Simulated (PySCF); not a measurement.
Job file and geometry (Å, from PBE0-D3(BJ)/def2-SVP) of an NMR shielding run on Ga(SeMe2)Et3 (C[CH2][Ga]([CH2]C)([CH2]C)<-[Se](C)C, C8H21GaSe), GIAO PBE/pcSseg-1 Ga:pcSseg-2 NMR shielding, non-relativistic, gas phase in PySCF 2.14.0, density-fitted response routines; density fitting, a coarse starting grid and PySCF grid level 2 are the driver's defaults:

```
$ OMP_NUM_THREADS=2 python probes_run.py task.json out

{"job": {"kind": "nmr", "xc": "PBE", "basis": {"default": "pcSseg-1", "Ga": "pcSseg-2"}, "pop": false}, "charge": 0, "multiplicity": 1}
Ga    -0.095544     0.094522    -0.661044
Se    -0.096002    -0.016956     2.018845
C      1.475981     1.056371     2.385832
C      0.722920    -1.764343     2.189635
H      2.284537     0.780359     1.697449
H      1.784243     0.923031     3.430894
H      1.192439     2.103332     2.215495
H      1.562863    -1.855360     1.488814
H      1.057483    -1.920432     3.223434
H     -0.048233    -2.502272     1.933307
C      1.873280     0.003224    -1.034410
C      2.146112    -0.234753    -2.519961
H      2.342544    -0.803696    -0.442642
H      2.358580     0.942059    -0.713999
H      3.223439    -0.275144    -2.758967
H      1.706018    -1.184181    -2.867754
H      1.713115     0.562521    -3.147489
C     -1.029919     1.846282    -0.946689
C     -1.857643     2.388098     0.215047
H     -1.685948     1.704727    -1.824949
H     -0.282044     2.596565    -1.257530
H     -2.384545     3.325545    -0.035279
H     -2.624486     1.668941     0.547404
H     -1.235176     2.610263     1.100025
C     -1.157477    -1.579048    -0.946682
C     -2.536166    -1.586808    -0.294226
H     -0.568702    -2.457343    -0.626956
H     -1.263604    -1.694038    -2.041305
H     -3.123481    -2.492389    -0.527794
H     -2.474932    -1.528068     0.807313
H     -3.141083    -0.721740    -0.612336
```

Question: Write the output of this run.

Answer: 
```
coarse grid: 108104 points
cycle   1  E = -4642.1729953779  dE = -1.290e+00  |g| = 1.895e+00  |ddm| = 4.948e+00
cycle   2  E = -4641.4210352804  dE =  7.520e-01  |g| = 2.893e+00  |ddm| = 2.766e+00
cycle   3  E = -4642.5339354836  dE = -1.113e+00  |g| = 2.989e-01  |ddm| = 2.030e+00
cycle   4  E = -4642.5466899227  dE = -1.275e-02  |g| = 8.363e-02  |ddm| = 3.492e-01
cycle   5  E = -4642.5482279544  dE = -1.538e-03  |g| = 3.485e-02  |ddm| = 1.502e-01
cycle   6  E = -4642.5485152276  dE = -2.873e-04  |g| = 7.059e-03  |ddm| = 4.103e-02
cycle   7  E = -4642.5485247357  dE = -9.508e-06  |g| = 3.011e-03  |ddm| = 9.213e-03
final grid: 228840 points
cycle   8  E = -4642.5485756249  dE =  5.243e-06  |g| = 5.480e-03  |ddm| = 1.109e-02
cycle   9  E = -4642.5485525560  dE =  2.307e-05  |g| = 1.066e-02  |ddm| = 1.568e-02
cycle  10  E = -4642.5485836466  dE = -3.109e-05  |g| = 7.516e-04  |ddm| = 1.055e-02
cycle  11  E = -4642.5485837541  dE = -1.075e-07  |g| = 8.188e-05  |ddm| = 8.628e-04
cycle  12  E = -4642.5485837559  dE = -1.803e-09  |g| = 2.035e-05  |ddm| = 1.066e-04
cycle  13  E = -4642.5485837560  dE = -1.073e-10  |g| = 4.258e-06  |ddm| = 2.683e-05
converged SCF energy = -4642.5485837560

GIAO shielding tensors (ppm)
atom      isotropic    diamagn.    paramagn.     s11        s22        s33       span
  0 Ga    1249.369    2647.403   -1398.035   1204.187   1246.751   1297.168     92.982
  1 Se    1674.148    3005.505   -1331.358   1420.646   1535.083   2066.714    646.068
  2 C      163.419     251.426     -88.007    147.020    160.144    183.092     36.072
  3 C      163.352     251.607     -88.255    147.440    159.403    183.212     35.773
  4 H       29.236      33.348      -4.112     22.284     29.963     35.461     13.178
  5 H       29.331      29.253       0.078     22.942     26.060     38.992     16.051
  6 H       29.584      32.030      -2.445     23.737     27.173     37.844     14.107
  7 H       29.165      33.715      -4.550     22.946     29.156     35.392     12.446
  8 H       29.353      29.426      -0.073     23.072     26.091     38.897     15.825
  9 H       29.469      32.331      -2.862     23.185     27.680     37.541     14.356
 10 C      172.844     254.241     -81.397    168.730    172.688    177.114      8.385
 11 C      168.601     244.535     -75.934    159.933    162.476    183.393     23.459
 12 H       30.938      35.064      -4.126     25.258     32.536     35.020      9.762
 13 H       30.809      34.496      -3.687     25.195     31.716     35.516     10.321
 14 H       29.761      26.597       3.163     24.230     26.780     38.271     14.041
 15 H       30.257      30.384      -0.127     24.731     29.786     36.252     11.521
 16 H       30.256      29.997       0.259     24.952     29.247     36.569     11.616
 17 C      173.469     254.204     -80.735    167.679    171.727    181.001     13.323
 18 C      161.601     247.481     -85.880    151.150    157.856    175.796     24.646
 19 H       30.617      32.618      -2.002     26.165     28.895     36.791     10.626
 20 H       30.752      33.471      -2.719     25.656     29.696     36.904     11.248
 21 H       29.567      27.597       1.970     23.999     26.582     38.120     14.120
 22 H       29.894      32.641      -2.747     25.645     29.753     34.285      8.640
 23 H       30.577      33.541      -2.964     25.009     32.267     34.453      9.444
 24 C      172.587     254.498     -81.911    164.208    173.497    180.057     15.849
 25 C      165.268     247.372     -82.104    155.327    160.774    179.704     24.378
 26 H       30.864      35.072      -4.208     27.416     29.589     35.588      8.172
 27 H       30.703      32.746      -2.043     25.223     29.740     37.145     11.922
 28 H       29.703      27.695       2.009     24.198     26.553     38.359     14.161
 29 H       30.475      33.628      -3.153     24.879     32.334     34.213      9.333
 30 H       29.808      31.692      -1.883     24.833     29.454     35.139     10.306
```

Question: Turn these shieldings into chemical shifts. δ = σ(ref) − σ, references computed at the same level: 71Ga (σ = 1747.17 ppm) against [Ga(H2O)6]3+; 77Se (σ = 1669.66 ppm) against Me2Se; 13C (σ = 180.03 ppm), 1H (σ = 31.20 ppm) against TMS.

Answer: Averaging equivalent atoms: Ga 0: 498; Se 1: -4; C 2/3: 16.6; C 11/18/25: 14.9; C 10/17/24: 7.1; H 4/5/6/7/8/9: 1.84; H 14/15/16/21/22/23/28/29/30: 1.16; H 12/13/19/20/26/27: 0.42 ppm. 

Relativistic effects, spin–orbit coupling among them, are left out; they matter for Ga, Se and for the light atoms bonded to it.

Size and cost of the density-fitted run: 345 basis functions; peak memory 2.7 GiB.

Run time: the PBE/pcSseg-1 Ga:pcSseg-2 NMR shielding run behind this (31 atoms in its input) took 71 s of wall time on 2 threads of AMD EPYC 9R45. The host was shared, so the time is rough.
